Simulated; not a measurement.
Intended: I$_{2}$Zn, charge -1, doublet, at a GFN2-xTB geometry (such geometries of metal compounds can be far from the true shape) (a state made from the parent by changing its charge; the spin is typed, not shown lowest) (core potentials on I) (a gas-phase anion, which may not be bound at this level), the program with PBE0/def2-SVP.

The input:
Input:
```yaml
crystal:
  atoms:
    - {symbol: Zn, position_ang: [-1.20083186, -0.31108620, -0.27389432]}
    - {symbol: I, position_ang: [0.17421087, 1.99842118, -1.36602408]}
    - {symbol: I, position_ang: [0.50550527, -1.82233465, 1.52105860]}
basis:
  gaussian:
    orbitals: def2-SVP
hamiltonian:
  xc: pbe0
total_charge: -1
magnetization: {spin_polarized: true, initial_magnetization: 1}
```

Output, abridged:

```
Error: YAML parse error: error: line 2 column 3: crystal: missing field `lattice` (a structure is typed as `lattice` and `atoms`, a molecule's as `atoms` in Å alone, or read from a run's directory, `checkpoint`)
 --> <input>:2:3
  |
1 | crystal:
2 |   atoms:
  |   ^ crystal: missing field `lattice` (a structure is typed as `lattice` and `atoms`, a molecule's as `atoms` in Å alone, or read from a run's directory, `checkpoint`)
3 |     - {symbol: Zn, position_ang: [-1.20083186, -0.31108620, -0.2738…
4 |     - {symbol: I, position_ang: [0.17421087, 1.99842118, -1.3660240…
  |
```

Problem. Find the mistake and give the fix.

Solution. periodic was left out. The program stops before any SCF cycle: `Error: YAML parse error: error: line 2 column 3: crystal: missing field 'lattice' (a structure is typed as 'lattice' and 'atoms', a molecule's as 'atoms' in Å alone, or read from a run's directory, 'checkpoint')`. Mend: periodic: [false, false, false].
```diff
 crystal:
+  periodic: [false, false, false]
   atoms:
```
The mended run converges to -2374.47035 Eh.
